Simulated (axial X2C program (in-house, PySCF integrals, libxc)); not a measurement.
**CmCl: the levels of the configuration f8 s1**

Computed with an in-house all-electron X2C program for linear molecules (integrals from PySCF): two-component X2C with atomic mean-field Coulomb and Gaunt terms, basis Cm dyall-v3z, Cl dyall-av3z (cores contracted in-house). Orbitals come from Hartree–Fock averaged over the configuration Cm f8 s1; CI then distributes these electrons over the f, s shells of Cm.

R = 2.651 Å (near the minimum of the configuration average).

Active spinors (ω > 0):

```csv
shell,ω,ε (eV),character
f,5/2,-2.31,100% Cm f
f,3/2,-2.22,100% Cm f
f,1/2,-2.15,99% Cm f
f,7/2,-1.14,100% Cm f
f,5/2,-1.06,100% Cm f
f,3/2,-0.99,99% Cm f
f,1/2,-0.95,99% Cm f
s,1/2,-2.80,"71% Cm s, 14% Cm p, 5% Cm d"
```

Lowest levels of this model:

```csv
Ω,energy (cm⁻¹),g∥,μ (D),configuration
13/2,0,19.68,-5.34,100% f8 s1
11/2,278,16.42,-5.33,100% f8 s1
9/2,551,13.21,-5.31,100% f8 s1
7/2,796,10.12,-5.29,100% f8 s1
5/2,990,7.18,-5.25,99% f8 s1
3/2,1118,4.31,-5.21,98% f8 s1
1/2,1179,1.44,-5.19,97% f8 s1
11/2,2397,16.18,-5.35,100% f8 s1
9/2,2712,13.06,-5.32,100% f8 s1
7/2,2861,10.30,-5.21,96% f8 s1
5/2,2988,7.21,-5.16,95% f8 s1 + 5% f7 s2
3/2,3150,3.97,-5.18,96% f8 s1
1/2,3297,1.16,-5.25,99% f8 s1
11/2,4272,16.58,-5.33,100% f8 s1
9/2,4375,12.78,-5.32,100% f8 s1
7/2,4461,10.23,-4.94,87% f8 s1 + 13% f7 s2
7/2,4599,11.18,-4.75,82% f8 s1 + 18% f7 s2
1/2,4638,1.47,-4.80,83% f8 s1 + 17% f7 s2
5/2,4660,5.80,-5.30,100% f8 s1
3/2,4729,3.32,-5.11,94% f8 s1 + 6% f7 s2
5/2,4847,7.98,-4.61,78% f8 s1 + 22% f7 s2
1/2,5091,2.16,-5.25,100% f8 s1
9/2,5096,14.84,-5.26,100% f8 s1
3/2,5139,5.19,-5.18,97% f8 s1
```

g∥ is the magnitude of 2⟨Lz + ge Sz⟩ for the +Ω component. μ is positive if the Cl end is positive.

Problem. From Ω and g∥ of the lowest level, whose 2⟨Lz + ge Sz⟩ is positive, find ⟨Sz⟩ and ⟨Lz⟩ (ge = 2.0023).

Solution. Ω = ⟨Lz⟩ + ⟨Sz⟩ = 13/2 and ⟨Lz⟩ + ge⟨Sz⟩ = 9.840, so ⟨Sz⟩ = 3.33 and ⟨Lz⟩ = 3.17.

Occupations of the active spinors in the lowest level by ω, shell by shell in order of energy: -7/2: 0.00; -5/2: 0.95 0.05; -3/2: 0.87 0.13; -1/2: 0.76 0.24 0.00; 1/2: 0.60 0.40 1.00; 3/2: 0.45 0.55; 5/2: 1.00 1.00; 7/2: 1.00. The leading determinant has weight 0.21 among 325.

This point took 2.5 s on 1 thread of Arm Neoverse V2, on a shared host.

Dynamic correlation is missing, so gaps between terms are too wide and other configurations may lie lower; the lowest level listed is that of this model, not necessarily the ground state. At most 4 roots were kept for each Ω > 0 (twice that for Ω = 0) within 2.2 eV of the lowest, so higher up levels can be missing between those listed; levels with Ω > 0 are doubly degenerate and listed once, Ω = 0 levels singly.
